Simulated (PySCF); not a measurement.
**A fit for the 19F shielding**

GIAO PBE0/pcSseg-1 on GFN2-xTB geometries (PySCF 2.14.0 with density-fitted response routines, gas phase, non-relativistic):

| SMILES | IAO charge (e) of F | σ(F) (ppm) |
| --- | --- | --- |
| CC(C)[SiH2]CC(F)F | -0.311 | 294.1 |
| CC[SiH2]CC(F)(F)F | -0.291 | 243.2 |
| CC(C)(C)[SiH2]CC(F)(F)F | -0.290 | 242.2 |
| CC(C)S[SiH2]CC(F)(F)F | -0.288 | 242.1 |
| CC(C)[SiH2]CCC(F)(F)F | -0.289 | 260.3 |
| CC(C)[SiH2][SiH2]CC(F)(F)F | -0.290 | 243.4 |
| CC(C)[SiH2]CC(F)(F)Cl | -0.279 | 221.7 |

**Question.** Fit σ(F) as a line in the IAO charge of F. How well does it hold?

**Answer.** σ = -396.2 − 2218.0 x, with x in e; correlation -0.95, rms deviation 6.7 ppm, largest 15.5 ppm at `CC(C)[SiH2]CCC(F)(F)F`. A charge says how many electrons sit at the atom, not how easily they circulate, so such a line holds only within like compounds.

**Question.** A further member, `C[SiH2][C@H](C)[SiH2]CC(F)(F)F`, has x = -0.290. What does the line predict, and what does the calculation give?

**Answer.** The line gives 247.0 ppm; the calculation 241.6 ppm, a difference of -5.4 ppm, within the usual scatter of the fit.

Time and hardware: 8 timed runs behind this (PBE0/pcSseg-1 NMR shielding; inputs of 17 to 23 atoms) took 39 s to 1.9 min of wall time each (median 93 s), on one thread of Arm Neoverse N1 or Arm Neoverse V1. The hosts were shared with other jobs.
